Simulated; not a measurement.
The same path of CH7BFN (11 atoms, charge 0, multiplicity 1) was run twice with different band settings. Lost on the way: B1–C2, N8–H11. Made: C2–H11.

The calculation used an electronic-structure code, RKS PBE-D4/6-31G*.

Relaxed end points:

```xyz
11
Properties=species:S:1:pos:R:3
B 0.011 -0.290 0.423
C -0.042 0.406 1.871
H -1.022 0.287 2.373
H 0.739 0.033 2.565
H 0.123 1.495 1.776
F 1.281 -0.300 -0.185
H -0.897 0.001 -0.350
N -0.250 -1.980 0.690
H -1.054 -2.344 0.165
H 0.596 -2.454 0.347
H -0.374 -2.221 1.682
```

```xyz
11
Properties=species:S:1:pos:R:3
B -0.137 -0.788 -0.968
C -0.036 0.109 2.944
H -0.416 0.935 3.564
H 0.859 -0.319 3.421
H 0.216 0.487 1.942
F 0.347 0.383 -0.489
H -0.585 -0.819 -2.087
N -0.107 -1.932 -0.157
H -0.461 -2.832 -0.470
H 0.248 -1.926 0.798
H -0.817 -0.664 2.860
```

Common settings: movable images 9; climbing image yes; spring 5.0 eV/Å²; optimiser quadratic models (default); start path through a guess of the saddle point; iteration limit 60; end points relaxed.

| run | force threshold |
| --- | --- |
| 1 | 0.05 eV/Å |
| 2 | 0.5 eV/Å |

What does each run give, and how far can it be trusted?

Run 1: converged after 22 iterations, highest image 1.604 eV above the first end. The profile has 2 maxima (images 1, 3) with wells between them (image 2): this band takes more than one step, which may be the mechanism or a detour left from its start path. Neighbouring images differ by up to 1.6 eV, so the band resolves the path poorly. A vibrational analysis at the climbing image gives one clearly imaginary mode, 1339i cm⁻¹: a first-order saddle point.
Run 2: converged after 16 iterations, highest image 1.653 eV above the first end. The threshold of 0.5 eV/Å is loose, so the images may lie well off the minimum-energy path. A structure lower than the first end lies on the path between it and the top, so the climb from that side starts below the end, which may itself be a saddle point or a shallow side well. Neighbouring images differ by up to 1.6 eV, so the band resolves the path poorly. The order of the stationary point at the top wasn't checked.
The orbitals stay closed-shell, which can raise the energy where a bond breaks towards radicals; this wasn't checked here.

Wall-clock times: PBE-D4/6-31G* relaxation (2 runs, 11 atoms), 27 to 99 s each; PBE-D4/6-31G* vibrational analysis, 97 s; PBE-D4/6-31G* path search (2 runs, 11 atoms), 5.8 to 7.6 min each. They ran on one thread of Arm Neoverse V1. Launch command: `dft run input.yaml --threads 1 --pin off --max-ram 2048MiB --backend cpu --events-out ev --progress --plain --runs-dir out`. Each time covers all that its run computed. The hosts were shared, so the times are rough. The program was a development build.
